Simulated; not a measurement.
Geometry optimisation, DFT PBE-D3(BJ), scalar-relativistic, plane waves, PAW.

Input file:

```yaml
accuracy: low
crystal:
  lattice:
    - [6.214465, 0.0, 0.0]
    - [0.0, 6.214465, 0.0]
    - [0.0, 0.0, 6.214465]
  atoms:
    - { symbol: O, position: [0.3910354, 0.0357601, 0.4220016] }
    - { symbol: H, position: [0.3708757, 0.0764636, 0.2729107] }
    - { symbol: H, position: [0.4722263, -0.0970486, 0.4141807] }
    - { symbol: O, position: [0.3710542, 0.6040941, 0.6222201] }
    - { symbol: H, position: [0.5179725, 0.5668923, 0.5858565] }
    - { symbol: H, position: [0.3122658, 0.4723149, 0.6811218] }
    - { symbol: O, position: [0.9772807, 0.5096983, 1.0132845] }
    - { symbol: H, position: [1.073325, 0.5564205, 0.8997778] }
    - { symbol: H, position: [0.8486685, 0.4646107, 0.937672] }
    - { symbol: O, position: [0.810648, 0.8931269, 0.4380956] }
    - { symbol: H, position: [0.78115, 0.9757612, 0.309283] }
    - { symbol: H, position: [0.7243872, 0.7644583, 0.4209282] }
    - { symbol: O, position: [0.3176624, 0.7297661, 0.1782332] }
    - { symbol: H, position: [0.3531727, 0.5857938, 0.1302516] }
    - { symbol: H, position: [0.3683506, 0.8215235, 0.0628965] }
    - { symbol: O, position: [0.5914968, 0.2891503, 0.7469048] }
    - { symbol: H, position: [0.6629034, 0.2238541, 0.6247215] }
    - { symbol: H, position: [0.4429776, 0.2442366, 0.7322055] }
    - { symbol: S, position: [0.0966479, 1.0090901, 0.828675] }
    - { symbol: H, position: [-0.0751262, 0.8907108, 0.8828719] }
    - { symbol: H, position: [0.1270125, 1.0799772, 1.0299467] }
basis:
  ecutwfc: 420.0
kpoints:
  mp_grid: { grid: [1, 1, 1] }
hamiltonian:
  xc: pbe
  dispersion: d3bj
scf:
  occupations: { method: fermi_dirac, width: 0.05 }
  lower_state_search: "off"
relax:
  f_tol: 0.3
  max_steps: 15
  adjacent_minimum: "off"
output:
  write_density: true
  write_potential: true
  elf: true
  volumetric_format: npy
```

Command:

```bash
$ dft run input.yaml --threads 1 --pin off --max-ram 3072MiB --backend cpu --events-out ev --progress --plain --runs-dir out
```

**Question.** Where does it end, and by what steps?

**Answer.** The run ended unconverged. Limits of this set-up: coarse k mesh, low accuracy level. After 14 steps the energy has fallen by 3.170 eV; H20 moved furthest, 1.45 Å.

```
step  energy less start (eV)  largest force component (eV/Å)  accepted
   0                  0.0000                           1.493       yes
   1                 -0.7930                           1.157       yes
   2                 -1.2749                           2.111       yes
   3                 -1.7025                           1.427       yes
   4                 -2.0155                           0.950       yes
   5                 -2.2113                           0.972       yes
   6                 -2.3909                           1.102       yes
   7                 -2.5005                           0.941       yes
   8                 -2.5376                           1.791       yes
   9                 -2.7109                           0.996       yes
  10                 -2.8634                           0.924       yes
  11                 -2.9648                           0.726       yes
  12                 -3.0462                           0.686       yes
  13                 -3.1167                           0.537       yes
  14                 -3.1696                           0.582       yes
```

```xyz
21
Lattice="6.2145 0.0000 0.0000 0.0000 6.2145 0.0000 0.0000 0.0000 6.2145" Properties=species:S:1:pos:R:3
O 2.899 0.086 2.777
H 2.518 0.130 1.880
H 2.565 -0.790 3.160
O 2.220 4.011 3.833
H 2.952 3.348 3.928
H 1.486 3.528 3.422
O 5.571 2.955 7.264
H 6.405 3.393 6.937
H 5.044 2.753 6.470
O 5.371 5.002 2.958
H 4.554 5.521 2.780
H 5.356 4.288 2.283
O 1.665 4.357 0.586
H 2.330 3.804 0.110
H 1.438 5.060 -0.086
O 3.981 2.062 4.407
H 4.909 2.077 4.083
H 3.564 1.333 3.878
S 0.758 6.901 5.070
H 0.102 6.003 4.243
H -0.211 6.865 6.045
```

Run time: 25 s on 1 CPU thread of a shared host.
